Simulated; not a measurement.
# Nudged elastic band run: BClH4O2

Input:

```yaml
crystal:
  periodic: [false, false, false]
  atoms:
    - { symbol: B, position_ang: [0.134347, -0.844939, -0.018914] }
    - { symbol: Cl, position_ang: [-0.045639, -0.348791, 1.690669] }
    - { symbol: O, position_ang: [1.374428, -1.13455, -0.463581] }
    - { symbol: H, position_ang: [1.377044, -1.389436, -1.396416] }
    - { symbol: O, position_ang: [-0.944793, -0.926497, -0.837179] }
    - { symbol: H, position_ang: [-1.778145, -0.693562, -0.41017] }
    - { symbol: H, position_ang: [-0.123643, 3.481225, 1.30536] }
    - { symbol: H, position_ang: [-0.077199, 2.72815, 1.410132] }
basis:
  gaussian: { orbitals: def2-SVP }
hamiltonian:
  xc: b3lyp
neb:
  order_check: false
  images: 7
  f_tol: 0.03
  max_iterations: 60
  final_atoms:
    - { symbol: B, position_ang: [0.00768761, 0.34847267, -0.48706321] }
    - { symbol: Cl, position_ang: [0.01874478, 0.56864726, 3.04164714] }
    - { symbol: O, position_ang: [1.17655599, -0.32388036, -0.65042275] }
    - { symbol: H, position_ang: [1.09850652, -1.25898808, -0.87999823] }
    - { symbol: O, position_ang: [-1.24260182, -0.15829237, -0.64520693] }
    - { symbol: H, position_ang: [-1.29371789, -1.09519083, -0.87507199] }
    - { symbol: H, position_ang: [0.08806973, 1.51399382, -0.18543703] }
    - { symbol: H, position_ang: [0.06315508, 1.27683789, 1.961454] }
  initial_path:
    images:
      - { positions_ang: [[0.134347, -0.844939, -0.018914], [-0.045639, -0.348791, 1.690669], [1.374428, -1.13455, -0.463581], [1.377044, -1.389436, -1.396416], [-0.944793, -0.926497, -0.837179], [-1.778145, -0.693562, -0.41017], [-0.123643, 3.481225, 1.30536], [-0.077199, 2.72815, 1.410132]] }
      - { positions_ang: [[0.10025779, -0.63841207, -0.01056855], [-0.04261916, -0.19960014, 1.82002095], [1.33784238, -0.88829132, -0.51323907], [1.40588279, -1.32299553, -1.22130812], [-1.01158878, -0.70946536, -0.80498262], [-1.77298485, -0.73369392, -0.40997753], [-0.06433974, 2.97003649, 1.05712886], [-0.03605043, 2.39402184, 1.36282707]] }
      - { positions_ang: [[0.06616858, -0.43188513, -0.0022231], [-0.03959932, -0.05040929, 1.9493729], [1.30125676, -0.64203264, -0.56289715], [1.43472158, -1.25655506, -1.04620024], [-1.07838457, -0.49243372, -0.77278624], [-1.7678247, -0.77382584, -0.40978506], [-0.00503647, 2.45884799, 0.80889773], [0.00509814, 2.05989368, 1.31552215]] }
      - { positions_ang: [[0.03207937, -0.2253582, 0.00612236], [-0.03657948, 0.09878157, 2.07872485], [1.26467114, -0.39577396, -0.61255522], [1.46356037, -1.19011459, -0.87109236], [-1.14518035, -0.27540207, -0.74058985], [-1.76266455, -0.81395775, -0.40959258], [0.05426679, 1.94765948, 0.56066659], [0.04624672, 1.72576553, 1.26821722]] }
      - { positions_ang: [[-0.00200984, -0.01883127, 0.01446781], [-0.03355964, 0.24797243, 2.2080768], [1.22808552, -0.14951527, -0.66221329], [1.49239915, -1.12367413, -0.69598448], [-1.21197613, -0.05837043, -0.70839347], [-1.7575044, -0.85408967, -0.40940011], [0.11357005, 1.43647097, 0.31243546], [0.08739529, 1.39163737, 1.2209123]] }
      - { positions_ang: [[0.00041453, 0.07299472, -0.11091495], [-0.02048354, 0.32814114, 2.41646939], [1.21520314, -0.19310654, -0.65926566], [1.39392599, -1.15750261, -0.74198792], [-1.21963255, -0.08335092, -0.69259684], [-1.64155777, -0.91436496, -0.52581808], [0.10719497, 1.45585169, 0.18796733], [0.08133524, 1.3629375, 1.40604772]] }
      - { positions_ang: [[0.00283889, 0.1648207, -0.2362977], [-0.00740743, 0.40830985, 2.62486197], [1.20232076, -0.23669782, -0.65631802], [1.29545283, -1.1913311, -0.78799136], [-1.22728897, -0.1083314, -0.6768002], [-1.52561115, -0.97464025, -0.64223605], [0.10081989, 1.4752324, 0.06349921], [0.07527518, 1.33423763, 1.59118315]] }
      - { positions_ang: [[0.00526325, 0.25664668, -0.36168046], [0.00566867, 0.48847855, 2.83325456], [1.18943837, -0.28028909, -0.65337038], [1.19697967, -1.22515959, -0.83399479], [-1.2349454, -0.13331189, -0.66100357], [-1.40966452, -1.03491554, -0.75865402], [0.09444481, 1.49461311, -0.06096891], [0.06921513, 1.30553776, 1.77631857]] }
      - { positions_ang: [[0.00768761, 0.34847267, -0.48706321], [0.01874478, 0.56864726, 3.04164714], [1.17655599, -0.32388036, -0.65042275], [1.09850652, -1.25898808, -0.87999823], [-1.24260182, -0.15829237, -0.64520693], [-1.29371789, -1.09519083, -0.87507199], [0.08806973, 1.51399382, -0.18543703], [0.06315508, 1.27683789, 1.961454]] }
```

Launched with:

```bash
$ dft run input.yaml --threads 1 --pin off --max-ram 2048MiB --backend cpu --events-out ev --progress --plain --runs-dir out
```

Output, in part (warnings, iteration lines):

```
NEB end point (image 0): max|allowed force component| = 1.960e-2 eV/Å (the criterion of neb.relax_end_points is 1.000e-2)
NEB end point (image 8): max|allowed force component| = 3.298e-3 eV/Å (the criterion of neb.relax_end_points is 1.000e-2)
NEB iter   1: max|band force component| = 1.352e1 eV/Å  barrier→ = 3.5387 eV  barrier← = 2.7889 eV  Δτ_max = 0.2000 Å  (228 SCF iters)
NEB iter   2: max|band force component| = 1.834e0 eV/Å  barrier→ = 2.5223 eV  barrier← = 1.7725 eV  Δτ_max = 0.2000 Å  (219 SCF iters)
NEB iter   3: max|band force component| = 1.435e0 eV/Å  barrier→ = 1.8539 eV  barrier← = 1.1041 eV  Δτ_max = 0.2000 Å  (211 SCF iters)
NEB iter   4: max|band force component| = 4.894e0 eV/Å  barrier→ = 1.9734 eV  barrier← = 1.2235 eV  Δτ_max = 0.0996 Å  (211 SCF iters)
NEB iter   5: max|band force component| = 2.039e0 eV/Å  barrier→ = 1.8821 eV  barrier← = 1.1323 eV  Δτ_max = 0.1983 Å  (200 SCF iters)
NEB iter   6: max|band force component| = 1.142e0 eV/Å  barrier→ = 1.7057 eV  barrier← = 0.9558 eV  Δτ_max = 0.1977 Å  (211 SCF iters)
NEB iter   7: max|band force component| = 2.975e0 eV/Å  barrier→ = 1.4952 eV  barrier← = 0.7454 eV  Δτ_max = 0.1018 Å  (218 SCF iters)
NEB iter   8: max|band force component| = 1.198e0 eV/Å  barrier→ = 1.3653 eV  barrier← = 0.6155 eV  Δτ_max = 0.1990 Å  (206 SCF iters)
NEB iter   9: max|band force component| = 1.748e0 eV/Å  barrier→ = 1.7223 eV  barrier← = 0.9725 eV  Δτ_max = 0.1010 Å  (220 SCF iters)
NEB iter  10: max|band force component| = 1.166e0 eV/Å  barrier→ = 1.8469 eV  barrier← = 1.0971 eV  Δτ_max = 0.1007 Å  (200 SCF iters)
NEB iter  11: max|band force component| = 1.191e0 eV/Å  barrier→ = 2.0343 eV  barrier← = 1.2845 eV  Δτ_max = 0.1036 Å  (204 SCF iters)
NEB iter  12: max|band force component| = 1.576e0 eV/Å  barrier→ = 2.0549 eV  barrier← = 1.3050 eV  Δτ_max = 0.0501 Å  (200 SCF iters)
NEB iter  13: max|band force component| = 1.085e0 eV/Å  barrier→ = 1.8877 eV  barrier← = 1.1378 eV  Δτ_max = 0.0502 Å  (190 SCF iters)
NEB iter  14: max|band force component| = 5.502e-1 eV/Å  barrier→ = 1.7364 eV  barrier← = 0.9865 eV  Δτ_max = 0.1015 Å  (191 SCF iters)
NEB iter  15: max|band force component| = 5.526e-1 eV/Å  barrier→ = 1.4780 eV  barrier← = 0.7282 eV  Δτ_max = 0.1004 Å  (191 SCF iters)
NEB iter  16: max|band force component| = 6.103e-1 eV/Å  barrier→ = 1.2110 eV  barrier← = 0.4611 eV  Δτ_max = 0.0499 Å  (205 SCF iters)
NEB iter  17: max|band force component| = 8.344e-1 eV/Å  barrier→ = 1.0872 eV  barrier← = 0.3373 eV  CI = image 4  Δτ_max = 0.1028 Å  (190 SCF iters)
NEB iter  18: max|band force component| = 1.427e0 eV/Å  barrier→ = 1.2987 eV  barrier← = 0.5488 eV  CI = image 4  Δτ_max = 0.1958 Å  (197 SCF iters)
NEB iter  19: max|band force component| = 1.653e0 eV/Å  barrier→ = 1.9351 eV  barrier← = 1.1852 eV  CI = image 4  Δτ_max = 0.1002 Å  (201 SCF iters)
NEB iter  20: max|band force component| = 9.489e-1 eV/Å  barrier→ = 1.9052 eV  barrier← = 1.1554 eV  CI = image 4  Δτ_max = 0.0502 Å  (191 SCF iters)
NEB iter  21: max|band force component| = 5.746e-1 eV/Å  barrier→ = 1.9254 eV  barrier← = 1.1756 eV  CI = image 4  Δτ_max = 0.1010 Å  (191 SCF iters)
NEB iter  22: max|band force component| = 2.936e-1 eV/Å  barrier→ = 1.9217 eV  barrier← = 1.1718 eV  CI = image 4  Δτ_max = 0.0792 Å  (187 SCF iters)
NEB iter  23: max|band force component| = 2.386e-1 eV/Å  barrier→ = 1.9199 eV  barrier← = 1.1701 eV  CI = image 4  Δτ_max = 0.0999 Å  (190 SCF iters)
NEB iter  24: max|band force component| = 1.803e-1 eV/Å  barrier→ = 1.9174 eV  barrier← = 1.1676 eV  CI = image 4  Δτ_max = 0.0995 Å  (182 SCF iters)
NEB iter  25: max|band force component| = 1.987e-1 eV/Å  barrier→ = 1.9148 eV  barrier← = 1.1650 eV  CI = image 4  Δτ_max = 0.0499 Å  (190 SCF iters)
NEB iter  26: max|band force component| = 1.673e-1 eV/Å  barrier→ = 1.9121 eV  barrier← = 1.1623 eV  CI = image 4  Δτ_max = 0.0499 Å  (194 SCF iters)
NEB iter  27: max|band force component| = 1.329e-1 eV/Å  barrier→ = 1.9109 eV  barrier← = 1.1611 eV  CI = image 4  Δτ_max = 0.0499 Å  (194 SCF iters)
NEB iter  28: max|band force component| = 1.333e-1 eV/Å  barrier→ = 1.9103 eV  barrier← = 1.1605 eV  CI = image 4  Δτ_max = 0.0500 Å  (180 SCF iters)
NEB iter  29: max|band force component| = 1.318e-1 eV/Å  barrier→ = 1.9101 eV  barrier← = 1.1603 eV  CI = image 4  Δτ_max = 0.0497 Å  (180 SCF iters)
NEB iter  30: max|band force component| = 1.150e-1 eV/Å  barrier→ = 1.9101 eV  barrier← = 1.1602 eV  CI = image 4  Δτ_max = 0.0497 Å  (182 SCF iters)
NEB iter  31: max|band force component| = 1.130e-1 eV/Å  barrier→ = 1.9100 eV  barrier← = 1.1602 eV  CI = image 4  Δτ_max = 0.0499 Å  (170 SCF iters)
NEB iter  32: max|band force component| = 1.171e-1 eV/Å  barrier→ = 1.9100 eV  barrier← = 1.1602 eV  CI = image 4  Δτ_max = 0.0500 Å  (167 SCF iters)
NEB iter  33: max|band force component| = 9.366e-2 eV/Å  barrier→ = 1.9100 eV  barrier← = 1.1602 eV  CI = image 4  Δτ_max = 0.0500 Å  (164 SCF iters)
NEB iter  34: max|band force component| = 9.636e-2 eV/Å  barrier→ = 1.9100 eV  barrier← = 1.1602 eV  CI = image 4  Δτ_max = 0.0500 Å  (162 SCF iters)
NEB iter  35: max|band force component| = 7.804e-2 eV/Å  barrier→ = 1.9100 eV  barrier← = 1.1602 eV  CI = image 4  Δτ_max = 0.1002 Å  (162 SCF iters)
NEB iter  36: max|band force component| = 1.399e-1 eV/Å  barrier→ = 1.9100 eV  barrier← = 1.1602 eV  CI = image 4  Δτ_max = 0.0499 Å  (158 SCF iters)
NEB iter  37: max|band force component| = 1.779e-1 eV/Å  barrier→ = 1.9100 eV  barrier← = 1.1602 eV  CI = image 4  Δτ_max = 0.0251 Å  (159 SCF iters)
NEB iter  38: max|band force component| = 7.695e-2 eV/Å  barrier→ = 1.9100 eV  barrier← = 1.1602 eV  CI = image 4  Δτ_max = 0.0500 Å  (161 SCF iters)
NEB iter  39: max|band force component| = 7.797e-2 eV/Å  barrier→ = 1.9100 eV  barrier← = 1.1602 eV  CI = image 4  Δτ_max = 0.0998 Å  (158 SCF iters)
NEB iter  40: max|band force component| = 9.671e-2 eV/Å  barrier→ = 1.9100 eV  barrier← = 1.1602 eV  CI = image 4  Δτ_max = 0.0503 Å  (154 SCF iters)
NEB iter  41: max|band force component| = 1.035e-1 eV/Å  barrier→ = 1.9100 eV  barrier← = 1.1602 eV  CI = image 4  Δτ_max = 0.0501 Å  (159 SCF iters)
NEB iter  42: max|band force component| = 1.133e-1 eV/Å  barrier→ = 1.9100 eV  barrier← = 1.1602 eV  CI = image 4  Δτ_max = 0.0996 Å  (157 SCF iters)
NEB iter  43: max|band force component| = 1.326e-1 eV/Å  barrier→ = 1.9100 eV  barrier← = 1.1602 eV  CI = image 4  Δτ_max = 0.1970 Å  (155 SCF iters)
NEB iter  44: max|band force component| = 1.157e-1 eV/Å  barrier→ = 1.9100 eV  barrier← = 1.1602 eV  CI = image 4  Δτ_max = 0.1963 Å  (151 SCF iters)
NEB iter  45: max|band force component| = 2.199e-1 eV/Å  barrier→ = 1.9100 eV  barrier← = 1.1602 eV  CI = image 4  Δτ_max = 0.0989 Å  (153 SCF iters)
NEB iter  46: max|band force component| = 2.637e-1 eV/Å  barrier→ = 1.9100 eV  barrier← = 1.1602 eV  CI = image 4  Δτ_max = 0.0492 Å  (152 SCF iters)
NEB iter  47: max|band force component| = 1.122e-1 eV/Å  barrier→ = 1.9100 eV  barrier← = 1.1602 eV  CI = image 4  Δτ_max = 0.0984 Å  (153 SCF iters)
NEB iter  48: max|band force component| = 1.066e-1 eV/Å  barrier→ = 1.9100 eV  barrier← = 1.1602 eV  CI = image 4  Δτ_max = 0.0985 Å  (151 SCF iters)
NEB iter  49: max|band force component| = 1.060e-1 eV/Å  barrier→ = 1.9100 eV  barrier← = 1.1602 eV  CI = image 4  Δτ_max = 0.0984 Å  (148 SCF iters)
NEB iter  50: max|band force component| = 1.324e-1 eV/Å  barrier→ = 1.9100 eV  barrier← = 1.1602 eV  CI = image 4  Δτ_max = 0.0976 Å  (152 SCF iters)
NEB iter  51: max|band force component| = 1.071e-1 eV/Å  barrier→ = 1.9100 eV  barrier← = 1.1602 eV  CI = image 4  Δτ_max = 0.0987 Å  (150 SCF iters)
NEB iter  52: max|band force component| = 1.072e-1 eV/Å  barrier→ = 1.9100 eV  barrier← = 1.1602 eV  CI = image 4  Δτ_max = 0.0982 Å  (149 SCF iters)
NEB iter  53: max|band force component| = 1.239e-1 eV/Å  barrier→ = 1.9100 eV  barrier← = 1.1602 eV  CI = image 4  Δτ_max = 0.0493 Å  (152 SCF iters)
NEB iter  54: max|band force component| = 1.125e-1 eV/Å  barrier→ = 1.9100 eV  barrier← = 1.1602 eV  CI = image 4  Δτ_max = 0.0494 Å  (150 SCF iters)
NEB iter  55: max|band force component| = 1.131e-1 eV/Å  barrier→ = 1.9100 eV  barrier← = 1.1602 eV  CI = image 4  Δτ_max = 0.0494 Å  (151 SCF iters)
NEB iter  56: max|band force component| = 1.090e-1 eV/Å  barrier→ = 1.9100 eV  barrier← = 1.1602 eV  CI = image 4  Δτ_max = 0.0989 Å  (147 SCF iters)
NEB iter  57: max|band force component| = 9.342e-2 eV/Å  barrier→ = 1.9100 eV  barrier← = 1.1602 eV  CI = image 4  Δτ_max = 0.1979 Å  (150 SCF iters)
NEB iter  58: max|band force component| = 1.036e-1 eV/Å  barrier→ = 1.9100 eV  barrier← = 1.1602 eV  CI = image 4  Δτ_max = 0.0989 Å  (146 SCF iters)
NEB iter  59: max|band force component| = 1.272e-1 eV/Å  barrier→ = 1.9100 eV  barrier← = 1.1602 eV  CI = image 4  Δτ_max = 0.0494 Å  (145 SCF iters)
NEB iter  60: max|band force component| = 7.878e-2 eV/Å  barrier→ = 1.9100 eV  barrier← = 1.1602 eV  CI = image 4  Δτ_max = 0.0495 Å  (148 SCF iters)
Error: NEB band did not converge after 60 iterations: max|band force component| = 7.88e-2 eV/Å (threshold 3.0e-2); raise `neb.max_iterations` in a new run, which can start from the last band evaluated (`neb.initial_path`, with `crystal.atoms` and `neb.final_atoms` set to its first and last images), …
```

It did not converge within its limit. The band didn't meet its force threshold, so its energies are provisional: the largest band force was still 0.08 eV/Å, and over the last iterations the top stayed at 1.91 eV. Neighbouring images lie up to 4.0 Å apart, so the band is torn or far too coarse. Inner images lie below an end point, which means an intermediate or an end that isn't the lowest structure nearby. The orbitals stay closed-shell, which can raise the energy where a bond breaks towards radicals; this wasn't checked here.

Final band (atoms are numbered from 1 in the order of the input):

```tsv
image	path coordinate (Å)	energy (kcal/mol)	B1–Cl2 (Å)	H7–H8 (Å)	B1–H7 (Å)
0	0.00	0.0	1.79	0.76	4.53
1	1.00	0.1	1.79	0.76	3.86
2	2.00	0.5	1.79	0.76	3.10
3	3.00	10.5	1.82	0.76	2.17
4	4.00	44.0	2.26	0.96	1.38
5	8.00	10.9	4.38	3.53	1.21
6	12.00	9.9	4.06	4.03	1.21
7	15.99	14.6	4.26	3.31	1.20
8	19.98	17.3	3.54	2.16	1.21
```

The run took 17 min on 1 thread of Arm Neoverse V1, on a shared host, peak memory 0.16 GiB.
